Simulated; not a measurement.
Reaction (germylene formation by 1,1-elimination): `CC#[C][GeH2][NH2]` → `C#CC` + `[NH2][GeH]`

Computed with an electronic-structure code on PBE0-D4/def2-TZVP structures; ΔE is electronic, products minus reactants. CBS: MP2 limit from def2 TZ/QZ plus the TZ coupled-cluster correction, frozen cores. This one scheme is used for every species. Functionals use def2-TZVPP. B3LYP here is the variant with VWN-RPA as its local correlation; programs differ in this. For Ge outer-core shells are correlated without core-valence functions, which leaves a few kJ/mol of doubt a bond. Scalar relativity is left out up to krypton. Each species was taken in one conformer, which may not be the lowest.

Task: Is it downhill or uphill in electronic energy at CCSD(T)/CBS, and by how much? (Best estimate.)

Result: The calculation gave: Uphill: ΔE = +1.09 eV.

Task: What do these levels give: B3LYP-D4, ωB97X-V, HF/def2-TZVPP, CCSD/def2-TZVPP, SCS-MP2/def2-QZVPP, MP2/CBS(def2)? (Estimate.)

Result: the program gave: B3LYP-D4 0.88, ωB97X-V 1.16, HF/def2-TZVPP 1.02, CCSD/def2-TZVPP 1.19, SCS-MP2/def2-QZVPP 1.18, MP2/CBS(def2) 1.23 eV.

Largest T1 diagnostic among the species: 0.015.

The D4 term adds +0.12 eV with B3LYP and +0.07 eV with PBE0; it sums over pairs of atoms, weighted by their polarisabilities, and B3LYP, whose exchange is more repulsive, gets the larger term. In def2-TZVPP, CCSD(T) changes the Hartree–Fock value by +0.20 eV (the triples alone add +0.03 eV) and MP2 changes it by +0.34 eV.

Wall times of runs on species here (5 to 12 atoms): PBE0-D4/def2-TZVPP single point (3 runs), 0.75 to 2.3 s each on 2 to 4 threads; wB97X-V/def2-TZVPP single point (3 runs), 2.1 to 5.5 s each on 2 to 4 threads; MP2/def2-QZVPP single point, 19 s on 4 threads; CCSD(T)/def2-QZVPP single point, 65 s on 2 threads. They ran on Arm Neoverse V1 or Intel Xeon 6975P-C (where recorded). Some hosts were shared, and the program was a development build.
